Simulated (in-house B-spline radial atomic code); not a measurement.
The outermost shell (largest non-relativistic mean radius) with and without relativity; Dirac values are averaged over j. Computed with a radial B-spline atomic code at the basis-set limit: non-relativistic Hartree-Fock and Dirac-Hartree-Fock, averages of the configuration (point nuclei without relativity, finite nuclei with it).

For ions that NIST doesn't list, the configuration is carried over from the isoelectronic series.

```json
{"ion": "N6+", "configuration": "1s1", "outermost shell": "1s", "radius non-relativistic (bohr)": "0.21429", "radius Dirac (bohr)": "0.2141", "radius change (%)": "-0.087018", "level non-relativistic (eV)": "-666.679", "level Dirac (eV)": "-667.11", "spin-orbit splitting (eV)": "-"}
{"ion": "Mn6+", "configuration": "[Ar] 3d1", "outermost shell": "3d", "radius non-relativistic (bohr)": "0.85446", "radius Dirac (bohr)": "0.85657", "radius change (%)": "0.24722", "level non-relativistic (eV)": "-119.760", "level Dirac (eV)": "-119.3", "spin-orbit splitting (eV)": "0.1792"}
{"ion": "Ni6+", "configuration": "[Ar] 3d4", "outermost shell": "3d", "radius non-relativistic (bohr)": "0.75257", "radius Dirac (bohr)": "0.75452", "radius change (%)": "0.25928", "level non-relativistic (eV)": "-133.051", "level Dirac (eV)": "-132.46", "spin-orbit splitting (eV)": "0.34094"}
{"ion": "Nb6+", "configuration": "[Ar] 3d10 4s2 4p5", "outermost shell": "4p", "radius non-relativistic (bohr)": "1.2136", "radius Dirac (bohr)": "1.205", "radius change (%)": "-0.70866", "level non-relativistic (eV)": "-119.689", "level Dirac (eV)": "-120.3", "spin-orbit splitting (eV)": "2.5718"}
{"ion": "Cd6+", "configuration": "[Kr] 4d6", "outermost shell": "4d", "radius non-relativistic (bohr)": "1.0739", "radius Dirac (bohr)": "1.0795", "radius change (%)": "0.5191", "level non-relativistic (eV)": "-109.820", "level Dirac (eV)": "-108.77", "spin-orbit splitting (eV)": "0.94878"}
{"ion": "Es6+", "configuration": "[Rn] 5f7", "outermost shell": "6p", "radius non-relativistic (bohr)": "1.5298", "radius Dirac (bohr)": "1.4405", "radius change (%)": "-5.8336", "level non-relativistic (eV)": "-99.931", "level Dirac (eV)": "-106.47", "spin-orbit splitting (eV)": "19.392"}
{"ion": "Cn6+", "configuration": "[Rn] 5f14 6d5 7s1", "outermost shell": "7s", "radius non-relativistic (bohr)": "2.355", "radius Dirac (bohr)": "1.9531", "radius change (%)": "-17.067", "level non-relativistic (eV)": "-63.489", "level Dirac (eV)": "-77.865", "spin-orbit splitting (eV)": "-"}
```

Cost: 14 timed runs behind this took 0.01 to 1.9 s of wall time each (median 0.17 s), on one thread (processor not recorded).
